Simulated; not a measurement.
trans-FeF2(en)2 (C4H16F2FeN4), relaxed as a quintet with UKS r2SCAN-D4/def2-SVP, starting from the GFN1-xTB geometry. Force threshold 0.03 eV/Å.

Start:

Cartesian coordinates in Å:
```
C 1.240 -2.819 -0.282
C 2.280 -2.031 0.508
C -1.150 2.863 -0.225
C -2.375 1.982 -0.009
F -0.338 -0.162 1.858
F 0.353 0.174 -1.848
Fe 0.000 0.000 0.004
N -0.094 -2.289 0.000
N 2.204 -0.616 0.142
N 0.013 2.255 0.423
N -2.123 0.649 -0.559
H -0.327 -2.473 0.970
H -0.771 -2.761 -0.585
H 1.299 -3.883 -0.010
H 1.430 -2.720 -1.355
H 2.083 -2.120 1.581
H 3.283 -2.431 0.299
H 2.497 -0.504 -0.822
H 2.833 -0.085 0.731
H -0.122 2.268 1.428
H 0.838 2.797 0.204
H -1.340 3.867 0.183
H -0.938 2.955 -1.295
H -2.580 1.880 1.061
H -3.250 2.441 -0.493
H -2.041 0.716 -1.567
H -2.906 0.046 -0.341
```

Q: Estimate the energy that the relaxation releases and the steps that it takes.

A: 0.22 eV, in 8 steps; 33 s on 2 threads of AMD EPYC 7R13 on a shared host and a share (18 GiB) of an NVIDIA H100 80GB HBM3. No frequencies were taken in this run, so the end may be a saddle point.

Q: Does the start keep its bonding and symmetry?

A: By distances, no bond broke or formed. The bond that changes most is Fe7–N10, from 2.29 to 2.24 Å (atoms count from 1). Point group D2 at the start, D2 at the end, both within 0.05 Å.

Q: Predict the relaxed structure.

A: 
Cartesian coordinates in Å:
```
C 1.177 -2.812 -0.186
C 2.296 -1.964 0.407
C -1.114 2.834 -0.117
C -2.353 1.946 -0.121
F -0.342 -0.182 1.896
F 0.343 0.183 -1.875
Fe -0.001 0.000 0.011
N -0.123 -2.240 0.141
N 2.169 -0.577 -0.021
N -0.013 2.172 0.574
N -2.042 0.638 -0.683
H -0.265 -2.121 1.152
H -0.887 -2.796 -0.240
H 1.312 -3.857 0.160
H 1.274 -2.816 -1.287
H 2.216 -1.983 1.509
H 3.266 -2.432 0.140
H 2.145 -0.473 -1.042
H 2.914 0.005 0.356
H -0.253 1.889 1.531
H 0.821 2.754 0.598
H -1.392 3.818 0.314
H -0.795 3.010 -1.160
H -2.689 1.793 0.921
H -3.165 2.486 -0.651
H -1.642 0.695 -1.628
H -2.859 0.030 -0.700
```
Bond lengths: 4 × C–N 1.46 Å; 4 × Fe–N 2.24 to 2.25 Å; 2 × F–Fe 1.92 to 1.93 Å; 2 × C–C 1.52 Å; 8 × H–N 1.02 to 1.03 Å; 8 × C–H 1.10 to 1.11 Å.
